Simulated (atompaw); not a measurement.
# PBE PAW (atompaw) dataset for Fr (Z = 87), scalar-relativistic all-electron reference.

atompaw 4.2.0.5 input, output lines left out:

```
Fr 87
GGA-PBE scalarrelativistic loggrid 2001 logderivrange -2 5 176
7 7 6 4 0 0
7 0 0.5
7 1 0
6 2 0
0 0 0
c
c
c
c
c
c
v
c
c
c
c
c
v
c
c
c
v
c
2
3.00 2.25 2.90 2.75
y
1.9
n
y
4.95
n
y
0.8
n
custom rrkj vanderbiltortho besselshape
bessel
3.00
3.00
3.00
3.00
3.00
3.00
```

Calculated quality:

- Cutoffs needed: 8 Ry and 10 Ry (the cutoffs (Ry, on a coarse ladder) from which the occupation-weighted sum of valence levels, in a spherical-Bessel basis at the reference potential, stays within 10 and 1 mRy of its value at 400 Ry)
- Ghost test: ghost states, extra bound levels that the all-electron valence spectrum of the same l lacks: s at -23.4 eV, p at -15.0 eV; a true bound ghost makes a file unfit for plane-wave use (spherical-Bessel basis up to 400 Ry, 20 bohr box)
- Lowest eigenvalue of the overlap operator: 0.03 (s channel)
- Overlap eigenvalues printed by atompaw (projector basis): 0.033, 0.041, 0.324, 4.99, 12.3, 258
- Share of each valence orbital outside the PAW sphere: 7s 92 %, 7p 97 %, 6d 82 %

Generation and tests took about 8.1 s on one core of a shared server CPU.
